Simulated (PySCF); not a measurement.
The PySCF input:
```python
from pyscf import gto, scf, cc

mol = gto.M(
    atom='''
C    -0.634119    0.245346    0.097239
O     0.590776   -0.335222   -0.063726
H    -1.457005   -0.424712   -0.044856
H    -0.748046    1.304954   -0.034532
H     1.283558    0.329461    0.005765
''',
    basis='sto-3g',
    charge=0,
    spin=1,
    verbose=4,
    cart=True,
)

mf = scf.UHF(mol)
mf.kernel()

mycc = cc.CCSD(mf)
mycc.kernel()
print('E(CCSD) = %.10f' % mycc.e_tot)
mf.analyze()
```

### Question
Give the SCF-reference <S^2> at the level CCSD/STO-3G (PySCF).

### Answer
0.760

### Question
Estimate the number of basis functions that CCSD/STO-3G returns for this input.

### Answer
13

The <S^2> belongs to the UHF state on which the SCF converged, which isn't shown to be the lowest. The number of basis functions follows from the atoms and the basis set; `cart=True` doesn't change it here, since STO-3G has only s and p functions on these atoms.
